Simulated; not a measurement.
Reactions of CH7GaSSi, SMILES `[SiH3]C[S][GaH2]`.

Calculated with an electronic-structure code (gas phase, PBE0-D4/def2-TZVP geometries, no zero-point term in ΔE). CBS: MP2 limit from def2 TZ/QZ plus the TZ coupled-cluster correction, frozen cores. This one scheme is used for every species. For Ga outer-core shells are correlated without core-valence functions, which leaves a few kJ/mol of doubt a bond. Scalar relativity is left out up to krypton. Each species was taken in one conformer, which may not be the lowest. Close contacts that the SMILES don't draw, and that count in the energies: S···Ga 2.84 Å in `[CH3][GaH][SiH2]S`; Ga···S 2.62 Å in `S[CH2][GaH2]`.

Problem. Order these by ΔE at CCSD(T)/CBS, lowest first. (Best estimate.)
A. `[SiH3]C[S][GaH2]` + `O[SiH2]CS` → `S[CH2][GaH2]` + `O[SiH2]SC[SiH3]`
B. `[SiH3]C[S][GaH2]` + `CC(N)S` → `CC(S)N[SiH3]` + `C[S][GaH2]`
C. `[SiH3]C[S][GaH2]` + H–F → `[F][GaH2]` + `[SiH3]CS`
D. `[SiH3]C[S][GaH2]` + `OCC(F)[SiH3]` → `F[CH]([SiH3])[GaH2]` + `OCSC[SiH3]`
E. `[SiH3]C[S][GaH2]` → `[CH3][GaH][SiH2]S`
F. `[SiH3]C[S][GaH2]` + H–F → `FC[SiH3]` + `[SH][GaH2]`

Solution. B (-0.58 eV), E (-0.21 eV), C (+0.10 eV), A (+0.44 eV), F (+0.64 eV), D (+1.33 eV).

Largest T1 diagnostic: 0.014, for `[F][GaH2]`.

Wall times of runs on species here: PBE0-D4/def2-TZVP vibrational analysis (10 runs), 1.2 s to 4.1 min each. They ran on 2 to 4 threads of various AMD EPYC, Arm Neoverse and Intel Xeon processors (where recorded). Some shared hosts; development build.
